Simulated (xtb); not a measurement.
hydrogen isocyanide (CHN), singlet, geometry from GFN2-xTB, atoms displaced at random by about 0.06 Å a coordinate; GFN2-xTB (xtb).

This input is right and runs as meant.

xtb was given this input:
```
$ xtb mol.xyz --gfn 2 --chrg 0 --uhf 0 --opt --json

# file mol.xyz
3

C     -0.01098215     0.13549202    -0.75107602
N      0.08224913    -0.04980864     0.40429898
H     -0.13857921     0.00130853     1.33889060
```

It converges to -5.47216 Eh.

Edit:
```diff
-$ xtb mol.xyz --gfn 2 --chrg 0 --uhf 0 --opt --json
+$ xtb mol.xyz --gfn 3 --chrg 0 --uhf 0 --opt --json
```

What does the program do after this edit?

--gfn 3 names no method. The program accepts it and gives the same energy as the correct input, -5.47216 Eh, so here the slip does no harm.

Edit:
```diff
-$ xtb mol.xyz --gfn 2 --chrg 0 --uhf 0 --opt --json
+$ xtb mol.xyz --gfn 2 --chrg 0 --uhf 0 --opt --solvent --json
```

Predict the outcome of the edited job.

An option is misspelt. The program ignores the option; the run is otherwise unchanged.

Edit:
```diff
-$ xtb mol.xyz --gfn 2 --chrg 0 --uhf 0 --opt --json
+$ xtb mol.xyz --gfn 2 --chrg 0 --uhf 0 --opt --cycles 2 --json
```

What does the program do after this edit?

--cycles 2 stops the optimiser early. The run doesn't converge: `*** FAILED TO CONVERGE GEOMETRY OPTIMIZATION IN 2 ITERATIONS ***`.
